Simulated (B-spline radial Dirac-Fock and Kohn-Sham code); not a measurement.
# Electron momentum distribution of Ac⁷⁹⁺: Compton profiles

System: the Ac⁷⁹⁺ ion, 1s2 2s2 2p6.

Model: the impulse approximation on relativistic Hartree-Fock (Dirac-Fock) wave functions, averaged over the configuration. Program: a radial finite-basis atomic code. pz is in atomic units of momentum; subshell profiles are per electron, for a selection of subshells; open shells are spread over both j values by their weights.

```
 pz   J total   J 2s1/2   J 2p1/2   J 2p3/2
  0    0.1587    0.0274    0.0132    0.0154
1.4    0.1583    0.0272    0.0132    0.0154
1.6    0.1582    0.0272    0.0132    0.0154
1.8    0.1581    0.0271    0.0132    0.0154
  2    0.1580    0.0271    0.0132    0.0154
2.5    0.1576    0.0269    0.0132    0.0154
  3    0.1571    0.0266    0.0132    0.0154
  4    0.1559    0.0261    0.0132    0.0154
  5    0.1543    0.0253    0.0132    0.0154
  7    0.1502    0.0235    0.0132    0.0153
 10    0.1418    0.0201    0.0130    0.0151
 15    0.1232    0.0139    0.0124    0.0140
 20    0.1017   0.00841    0.0112    0.0121
 30   0.06258   0.00241   0.00787   0.00747
 40   0.03692  0.000859   0.00476   0.00388
 60   0.01453  0.000676   0.00150  0.000898
100  0.003743  0.000318  0.000189  6.60e-05
```

J(0) = 0.1587. The 2p3/2 subshell gives the largest part, 39 %.

Mean momentum ⟨p⟩ by subshell (a.u.): 1s1/2 105, 2s1/2 37.9, 2p1/2 49.1, 2p3/2 40.5.

Values without a named source are computed, but for edge energies of neutral atoms, which are taken from tables.
